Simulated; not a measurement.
A geometry optimisation was started from the structure below. Cl3H5Si3, drawn as [SiH3][Si](Cl)(Cl)[SiH2]Cl.

```xyz
11

Cl    -0.2387     1.2276    -2.3828
Si    -0.4106     0.7303    -0.3568
Si     1.6144     0.7157     0.5803
Cl     2.8106    -0.7064    -0.3834
Si    -1.3198    -1.2984    -0.1622
Cl    -1.6205     2.1362     0.6131
H      1.4880     0.3690     2.0035
H      2.2242     2.0468     0.4462
H     -1.4349    -1.6432     1.2623
H     -2.6532    -1.2971    -0.7817
H     -0.4595    -2.2804    -0.8385
```
Charge 0, spin multiplicity 1.

**Question.** Describe the outcome of relaxing it with PBE0/def2-TZVP, restricted.

**Answer.** After 16 energy evaluations the energy has fallen by 5.52 kcal/mol and the intended bonds are there. The end point (C1): minimum.

Final geometry:
Bond lengths (Å): Cl1–Si2 2.061, Si2–Si3 2.345, Si2–Si5 2.343, Si2–Cl6 2.067, Si3–Cl4 2.060, Si3–H7 1.484, Si3–H8 1.483, Si5–H9 1.486, Si5–H10 1.485, Si5–H11 1.485; angles (°): Cl1–Si2–Si3 108.0, Cl1–Si2–Si5 108.5, Cl1–Si2–Cl6 108.7, Si3–Si2–Si5 117.0, Si3–Si2–Cl6 105.7, Si5–Si2–Cl6 108.7, Si2–Si3–Cl4 108.6, Si2–Si3–H7 110.3, Si2–Si3–H8 110.6, Cl4–Si3–H7 108.2, Cl4–Si3–H8 108.8, H7–Si3–H8 110.2, Si2–Si5–H9 108.9, Si2–Si5–H10 108.4, Si2–Si5–H11 109.3, H9–Si5–H10 110.0, H9–Si5–H11 109.9, H10–Si5–H11 110.2.

Another start of this set ends 3.72 kcal/mol lower at this level ([SiH3][SiH2][Si](Cl)(Cl)Cl; Cs). Bonds are judged by distance (1.2 times the sum of covalent radii, 1.32 for bridging hydrogen, 1.5 where pieces are held stiffly; atoms across a flat four-ring of two O, N, S or halogen bridges, and doubly bridged s-block atoms, are not joined).
